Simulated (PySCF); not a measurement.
**InMe2(k2-BH4): 2 charge schemes on one density**

Species: InMe2(k2-BH4), C2H10BIn.
Z-matrix (Å and degrees, PBE0-D3(BJ)/def2-SVP geometry), rows numbered from 1:
```
In
C   1  2.1458
H   2  1.0995  1  110.55
H   2  1.0983  1  109.19  3  -120.37
H   2  1.0998  1  110.12  3   119.74
C   1  2.1464  2  138.51  3   -56.99
H   6  1.0984  1  109.17  2   178.16
H   6  1.0996  1  110.43  2    57.91
H   6  1.0997  1  110.21  2   -61.83
B   1  2.4340  2  110.65  3   123.53
H  10  1.2130  1  120.18  2    -0.29
H  10  1.2129  1  120.25  2   179.89
H  10  1.2855  1   55.82  2   -90.20
H  10  1.2849  1   55.89 13   179.99
```

Density: PBE0/pcSseg-1 (def2-TZVP on In) (PySCF); schemes: Mulliken and ESP-fitted. Isolated species at its PBE0-D3(BJ)/def2-SVP geometry, gas phase. Atoms past krypton carry effective core potentials; spin–orbit coupling is left out.

Problem. Tabulate the Mulliken and ESP-fitted charges.

Solution. In e:

| atom | environment | Mulliken | ESP-fitted |
| --- | --- | --- | --- |
| In1 | indium bonded to B, 2 C and 2 H | +0.491 | +0.910 |
| C2 | carbon bonded to In and 3 H | -0.573 | -0.846 |
| H3 | hydrogen on C2 | +0.152 | +0.195 |
| H4 | hydrogen on C2 | +0.165 | +0.199 |
| H5 | hydrogen on C2 | +0.153 | +0.197 |
| C6 | carbon bonded to In and 3 H | -0.573 | -0.842 |
| H7 | hydrogen on C6 | +0.165 | +0.197 |
| H8 | hydrogen on C6 | +0.152 | +0.195 |
| H9 | hydrogen on C6 | +0.152 | +0.195 |
| B10 | boron bonded to In and 4 H | -0.303 | -0.247 |
| H11 | hydrogen on B10 | +0.026 | -0.051 |
| H12 | hydrogen on B10 | +0.026 | -0.052 |
| H13 | hydrogen bonded to B and In | -0.016 | -0.024 |
| H14 | hydrogen bonded to B and In | -0.017 | -0.025 |

Mean size of the charges over all atoms: ESP-fitted 0.298 e, Mulliken 0.212 e. Each set sums to the total charge, 0, to within 0.001 e. The Mulliken scheme counts on each atom the diagonal of the density matrix times the overlap matrix over that atom's basis functions.

Lowest charge. All schemes pick atoms of one kind: Mulliken C2 and C6 (-0.573); ESP-fitted C2 (-0.846).

Highest charge. All schemes agree: Mulliken In1 (+0.491); ESP-fitted In1 (+0.910).

Problem. Sum the charges by element, for elements with more than one atom.

Solution. 
```
element  atoms  Mulliken  ESP-fitted
      C      2    -1.146      -1.688
      H     10    +0.958      +1.025
```

The run behind these numbers computed NMR shieldings as well. On one thread, AMD EPYC (x86_64), shared host with 64 logical CPUs at a one-minute load of 51, this took 49 s (with the writing of density and orbital grids) and 0.83 GiB of memory at its peak.
